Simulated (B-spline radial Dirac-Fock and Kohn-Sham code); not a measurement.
# Levels of muonic ¹⁵³Eu

Nucleus: ¹⁵³Eu, uniformly charged sphere, rms radius 5.1115 fm (measured, Angeli and Marinova 2013).

The computed values come from an atomic code on a B-spline grid: the Dirac equation of a negative muon with reduced mass in the field of a spherical finite nucleus, with the Uehling potential to all orders; nuclear polarisation, deformation, hyperfine structure, self-energy, higher-order vacuum polarisation, relativistic recoil and electron screening are left out. For strongly deformed nuclei the low levels mix with nuclear rotations, which this model lacks.

| level | binding (keV) | point nucleus, no QED (keV) | vacuum polarisation (keV) | ⟨r⟩ (fm) |
| --- | --- | --- | --- | --- |
| 1s1/2 | 7301 | 11820 | 47.997 | 9.2 |
| 2s1/2 | 2289 | 2997 | 11.828 | 29.5 |
| 2p1/2 | 2883 | 2997 | 18.229 | 19.6 |
| 2p3/2 | 2791 | 2827 | 16.835 | 20.4 |
| 3s1/2 | 1092 | 1313 | 4.297 | 62.1 |
| 3p1/2 | 1273 | 1313 | 5.843 | 49.3 |
| 3p3/2 | 1249 | 1262 | 5.532 | 50.4 |
| 3d3/2 | 1267 | 1262 | 5.105 | 41.4 |
| 3d5/2 | 1252 | 1247 | 4.893 | 42.1 |

Question: By how much does the finite nuclear size lower the 1s binding energy?

Answer: By 4566 keV, 38.64 % of the point-nucleus value (point value plus vacuum polarisation less the binding energy). The 1s orbit has ⟨r⟩ = 9.2 fm.
